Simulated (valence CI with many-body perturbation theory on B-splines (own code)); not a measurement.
Values are calculated unless marked as measured or tabulated.
## Rn LXXI: what each term of the Hamiltonian does

Method: relativistic CI+MBPT: six valence electrons over a frozen Dirac-Fock core [Ne], a basis of 9 s, 9 p, 8 d, 6 f, 3 g, 1 h functions for each j, with the one-electron correlation potential Σ1, the two-electron term Σ2, the three-electron term Σ3, Breit, model QED; selected CI, second order for the rest, scaled by the run's own slope (own B-spline code, finite nucleus).

The last digits are not significant, and no measured levels were compared; by estimate large intervals hold to a few tenths of a per cent, small ones and those within an open d or f shell to about a per cent. Among the levels kept, up to 1100 cm⁻¹ of a level comes from second order outside the variational space, and about a tenth of that is noise between levels of different J, which matters for small intervals.

Each rung adds one term. CI alone is the Dirac-Coulomb CI over the frozen core; QED comes last and gives the full result, which names the levels. Energies are above (3s^2 3p1/2^2 3p3/2^2) J=2 on the same rung, in × 10³ cm⁻¹.

Levels are named by their leading jj configuration (3d3/2^4 stands for four electrons in 3d with j = 3/2), which in mixed levels can hold well under half, so a name can repeat and another be missing. Letters in brackets count levels of one name in rising energy.

```
                             Level  CI alone    + Σ1    + Σ2    + Σ3  + Breit    Full
        (3s^2 3p1/2^2 3p3/2^2) J=0    188.21  188.22  188.01  187.57   194.64  194.57
    (3s^2 3p1/2^2 3p3/2 3d3/2) J=2    2331.0  2328.7  2325.1  2322.9   2317.1  2302.9
    (3s^2 3p1/2^2 3p3/2 3d3/2) J=1    2417.8  2415.4  2411.8  2409.4   2405.1  2390.8
    (3s^2 3p1/2^2 3p3/2 3d3/2) J=3    2426.8  2424.5  2421.1  2418.5   2405.9  2391.8
    (3s^2 3p1/2^2 3p3/2 3d3/2) J=0    2410.7  2408.4  2405.4  2403.2   2406.6  2392.3
    (3s^2 3p1/2^2 3p3/2 3d5/2) J=4    3699.4  3698.9  3696.2  3693.6   3650.8  3639.8
    (3s^2 3p1/2^2 3p3/2 3d5/2) J=2    3776.0  3775.5  3771.1  3768.1   3731.2  3720.1
    (3s^2 3p1/2^2 3p3/2 3d5/2) J=3    3955.7  3955.2  3949.1  3944.7   3904.7  3893.7
    (3s^2 3p1/2^2 3p3/2 3d5/2) J=1    4060.6  4060.1  4055.1  4050.4   4020.1  4009.0
        (3s^2 3p1/2^2 3d3/2^2) J=2    4762.3  4757.6  4751.2  4746.4   4734.6  4706.1
        (3s^2 3p1/2^2 3d3/2^2) J=0    4996.9  4992.3  4986.4  4980.9   4982.0  4953.6
          (3s^2 3p1/2 3p3/2^3) J=1    5915.2  5917.5  5920.1  5919.9   5857.2  5861.4
          (3s^2 3p1/2 3p3/2^3) J=2    6011.3  6013.6  6015.6  6015.1   5946.2  5950.4
    (3s^2 3p1/2^2 3d3/2 3d5/2) J=3    6181.0  6178.2  6170.5  6164.9   6119.9  6094.6
    (3s^2 3p1/2^2 3d3/2 3d5/2) J=2    6286.4  6283.6  6275.8  6269.9   6227.1  6201.8
    (3s^2 3p1/2^2 3d3/2 3d5/2) J=4    6343.5  6340.7  6333.1  6326.9   6270.2  6244.9
    (3s^2 3p1/2^2 3d3/2 3d5/2) J=1    6328.5  6325.6  6317.7  6311.8   6280.9  6255.6
        (3s^2 3p1/2^2 3d5/2^2) J=4    7686.6  7685.6  7676.7  7670.0   7589.2  7567.1
        (3s^2 3p1/2^2 3d5/2^2) J=2    7770.7  7769.8  7760.9  7754.1   7684.1  7662.0
          (3s 3p1/2^2 3p3/2^3) J=2    7825.5  7825.4  7824.7  7825.9   7804.1  7753.9
        (3s^2 3p1/2^2 3d5/2^2) J=0    8009.3  8008.4  8000.8  7993.6   7939.2  7917.1
          (3s 3p1/2^2 3p3/2^3) J=1    8000.6  8000.5  7999.5  7999.6   7959.9  7928.4
(3s^2 3p1/2 3p3/2^2 3d3/2) J=2 [a]    8153.4  8153.4  8152.6  8150.8   8075.3  8065.1
    (3s^2 3p1/2 3p3/2^2 3d3/2) J=0    8166.3  8166.3  8165.9  8164.0   8091.3  8081.2
(3s^2 3p1/2 3p3/2^2 3d3/2) J=1 [a]    8192.2  8192.2  8190.5  8189.0   8127.9  8107.9
(3s^2 3p1/2 3p3/2^2 3d3/2) J=3 [a]    8238.7  8238.7  8237.9  8235.7   8151.3  8141.5
    (3s^2 3p1/2 3p3/2^2 3d3/2) J=4    8316.6  8316.6  8315.9  8313.3   8220.5  8210.5
(3s^2 3p1/2 3p3/2^2 3d3/2) J=2 [b]    8441.0  8441.0  8439.4  8436.7   8361.3  8350.8
(3s^2 3p1/2 3p3/2^2 3d3/2) J=3 [b]    8584.1  8584.1  8579.6  8575.9   8495.4  8485.3
(3s^2 3p1/2 3p3/2^2 3d3/2) J=2 [c]    8663.5  8663.5  8657.4  8653.8   8585.2  8570.2
(3s^2 3p1/2 3p3/2^2 3d3/2) J=1 [b]    8726.0  8726.0  8719.9  8716.3   8651.9  8636.7
```

Question: How does the ionisation energy move along the ladder, and which term matters most?

Answer: CI alone 8577.8, + Σ1 8578.8, + Σ2 8579.1, + Σ3 8578.2, + Breit 8569.7, + QED 8568.4 eV. The largest step is Breit, -8.5 eV. NIST lists 8570 ± 60 eV (theoretical).

Time and hardware: the calculation behind this took 7 min of wall time on one thread of Intel Xeon at 2.3 GHz. The host was shared with other jobs.
